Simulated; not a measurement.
Isolated molecules relaxed with PBE0-D4/def2-TZVP; ΔE leaves out vibrations. CCSD(T)/CBS adds triple-zeta CCSD(T) − MP2 to the extrapolated MP2 energy (def2 sets, frozen cores). This one scheme is used for every species. DFT in def2-TZVPP. B3LYP here is the variant with VWN-RPA as its local correlation; programs differ in this. One conformer a species, not always the lowest.

Consider the ligand exchange at the Si–O bond: `CCO[Si](O)(O)O` + H₂S → `O[Si](O)(O)S` + ethanol.

```tsv
level	ΔE (kJ/mol)	difference from CCSD(T)/CBS
PBE-D4	42.4	-16.2
r2SCAN-D4	54.2	-4.4
PBE0-D4	47.8	-10.8
B3LYP-D4	59.9	1.3
ωB97X-V	57.2	-1.4
ωB97M-V	57.9	-0.7
B2PLYP	58.6	0.0
PBE	39.7	-18.9
r2SCAN	52.8	-5.8
PBE0	45.2	-13.4
B3LYP	56.3	-2.3
HF/def2-TZVPP	71.5	12.9
MP2/def2-TZVPP	58.2	-0.4
SCS-MP2/def2-TZVPP	62.0	3.4
CCSD/def2-TZVPP	64.6	6.0
CCSD(T)/def2-TZVPP	62.1	3.5
HF/def2-QZVPP	73.0	14.4
MP2/def2-QZVPP	56.6	-2.0
SCS-MP2/def2-QZVPP	60.3	1.7
HF/CBS(def2)	73.2	14.6
MP2/CBS(def2)	54.6	-4.0
CCSD/CBS(def2)	61.0	2.4
CCSD(T)/CBS	58.6	0
```

Largest T1 diagnostic among the species: 0.011.

In def2-TZVPP, CCSD(T) changes the Hartree–Fock value by −9.4 kJ/mol (the triples alone add −2.4 kJ/mol) and MP2 changes it by −13.3 kJ/mol. The D4 term adds +3.6 kJ/mol with B3LYP and +2.6 kJ/mol with PBE0; it sums over pairs of atoms, weighted by their polarisabilities, and B3LYP, whose exchange is more repulsive, gets the larger term. From PBE to PBE0 (25 % exact exchange), in def2-TZVPP and without D4, ΔE moves by +5.5 kJ/mol.

CCSD(T)/CBS has its own doubt, a few kJ/mol and more with outer-core shells, so smaller differences from it don't rank the levels.

Wall-clock times of runs on species here (3 to 15 atoms): PBE0-D4/def2-TZVPP single point (4 runs), 0.25 to 4.2 s each on 2 to 4 threads, plus one NVIDIA H100 GPU for one of the runs; PBE0-D4/def2-TZVP vibrational analysis (3 runs), 2.9 s to 3.1 min each on 2 to 4 threads. The processor was AMD EPYC 7R13 (where recorded). Some hosts and some GPUs were shared with other jobs. The program was a development build.
